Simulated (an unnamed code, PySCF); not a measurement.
System: bromo-bis(ethenyl)borane, C$_{4}$H$_{6}$BBr, net charge 0, singlet state. SMILES: C=CB(Br)C=C
Geometry: optimised at B3LYP-D3(BJ)/def2-TZVP (unnamed code).

Harmonic wavenumbers (cm⁻¹) at B3LYP/6-31G* with LANL2DZ past Ar (unnamed code, at its own minimum) and at B3LYP-D3(BJ)/def2-TZVP (PySCF, at the structure above). 6-31G* holds six Cartesian d functions. LANL2DZ carries core potentials. Modes are numbered in rising order, 30 in all, and paired by that order; shown are modes over 250 cm⁻¹ that lie over 6 % from every other mode at both levels, counting nearly degenerate modes as one set and showing one of each set, at most eight drawn at random. The second level is harmonic too, so this factor is not the one that brings values to measured fundamentals.

| mode | B3LYP/6-31G* with LANL2DZ past Ar (x) | B3LYP-D3(BJ)/def2-TZVP (y) |
|---|---|---|
| 6 | 383 | 391 |
| 10 | 720 | 725 |
| 11 | 918 | 922 |
| 23 | 1680 | 1661 |

Fit one scale factor, y = λ·x, by least squares, and use it for mode 5, which lies at 338 cm⁻¹ at B3LYP/6-31G* with LANL2DZ past Ar.

λ = Σxy/Σx² = 4308629/4330213 = 0.9950; the rows scatter about it by 9 cm⁻¹ (root mean square). Prediction for mode 5: 336 cm⁻¹. It lies outside the range of the table, so the fit extrapolates. The wavenumber at B3LYP-D3(BJ)/def2-TZVP is 339 cm⁻¹, so the fit misses by -3 cm⁻¹, against -1 cm⁻¹ without it. The fit is meant for this molecule alone.
